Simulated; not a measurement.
CdI₂ (SMILES [I][Cd][I]), singlet, geometry from GFN2-xTB (such geometries of metal compounds can be far from the true shape) (core potentials on Cd, I); HF/def2-SVP.

A correct input:

The program was given this input:
Input:
```yaml
crystal:
  periodic: [false, false, false]
  atoms:
    - {symbol: Cd, position_ang: [-0.45271074, 0.22026185, 0.31313575]}
    - {symbol: I, position_ang: [0.02097574, 1.79846839, -1.74306259]}
    - {symbol: I, position_ang: [0.38902644, -1.99795082, 1.45946794]}
basis:
  gaussian:
    orbitals: def2-SVP
hamiltonian:
  xc: hf
```

It converges to -760.25551 Eh.

Edit:
```diff
   xc: hf
+accuracy: tight
```

Q: What does the program do after this edit?

A: accuracy has a value that isn't offered. The program stops before any SCF cycle: `Error: YAML parse error: error: line 12 column 1: unknown variant 'tight', expected one of low, medium, high`.

Edit:
```diff
   xc: hf
+magnetization: {spin_polarized: true, initial_magnetization: 1}
```

Q: What happens when this is run?

A: initial_magnetization was given the multiplicity, not the unpaired electrons. The program stops before any SCF cycle: `Error: a molecule whose nuclei and cores have a total charge of 70 cannot have a net charge of 0 together with 1 unpaired electrons`.

Edit:
```diff
   xc: hf
+scf:
+  occupations: {method: fixed}
```

Q: What does the program do after this edit?

A: A plane-wave key was typed in a Gaussian-basis run. The program stops before any SCF cycle: `Error: invalid value for 'basis.gaussian': such a run doesn't read scf.occupations; remove what it names`.

Edit:
```diff
   xc: hf
+total_charge: 1
```

Q: What happens when this is run?

A: The charge was typed as 1. The run ends without an error, but with the wrong result: -759.92424 Eh against -760.25551 Eh for the correct input (207.9 kcal/mol). Signs: <S^2> 0.75 in place of 0.00.
